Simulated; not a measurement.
Spin polarisation of the 5s1 shell in Sn3+. Start: [Kr] 4d10 5s(up 0.5, down 0.5); electrons of 5s are moved from spin down to spin up, other shells keep equal spins. All-electron calculation, scalar-relativistic Kohn-Sham, LDA (Slater exchange, Perdew-Wang correlation), spin-polarised, spherical densities, point nucleus. Program: a radial shooting solver on a logarithmic mesh with Libxc functionals. Estimate the energy gained and the exchange splitting at a moment of 1 Bohr magnetons.

Answer. At moment 1 the spin-polarisation energy is -0.273 eV and the 5s exchange splitting 1.110 eV, that is 1.110 eV per Bohr magneton; E = -I m^2/4 would give I = 1.093 eV.

Time and hardware: of two timed runs behind this, the shorter needed 0.28 s of wall time and the longer 0.29 s, on one thread (processor not recorded).
